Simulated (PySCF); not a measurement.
Geometries of 2 isomers of C4H6CuN (singlet state), from PBE0-D3(BJ)/def2-SVP geometry optimisation, gas phase (PySCF 2.14.0). One conformer each, no zero-point energy, no frequencies.

Problem. Which is lower in electronic energy at this level?
A.
```xyz
12
angstrom
Cu    -0.036   -0.285   -0.900
N     -0.022   -0.283    0.977
C     -0.013   -0.276    2.132
C      0.003   -0.266    3.578
H     -0.450   -1.190    3.965
H     -0.565    0.597    3.954
H      1.039   -0.198    3.942
C     -0.050   -0.283   -2.794
C      0.089    0.793   -3.585
H     -0.182   -1.231   -3.345
H      0.230    1.807   -3.188
H      0.073    0.732   -4.685
```
B.
```xyz
12
angstrom
Cu    -0.046   -0.286   -0.873
C     -0.051   -0.288    0.981
N     -0.060   -0.277    2.147
C     -0.072   -0.260    3.553
H     -0.353   -1.252    3.936
H     -0.800    0.482    3.913
H      0.926    0.002    3.933
C     -0.048   -0.277   -2.784
C      0.222    0.778   -3.572
H     -0.289   -1.198   -3.344
H      0.480    1.767   -3.168
H      0.206    0.726   -4.672
```

Solution. A. That is `C=[CH][Cu]<-[N]#CC` (Cu(NCMe)(vinyl)), 14.1 kcal/mol below the other.

```
                SMILES  atoms numbered as above       E (Eh)  relative (kcal/mol)  relative (kJ/mol)  dipole (D)
    C=[CH][Cu]<-[N]#CC                        –  -1850.38815                  0.0                0.0        9.48
C=[CH][Cu]<-[C-]#[N+]C                        –  -1850.36561                 14.1               59.2        8.76
```

Timing: of two timed runs behind this (PBE0-D3(BJ)/def2-SVP geometry optimisation; inputs of 12 atoms), the shorter took 89 s of wall time and the longer 2 min, on one thread of Arm Neoverse V1 or Intel Xeon at 2.7 GHz. The hosts were shared with other jobs, which can slow a run.
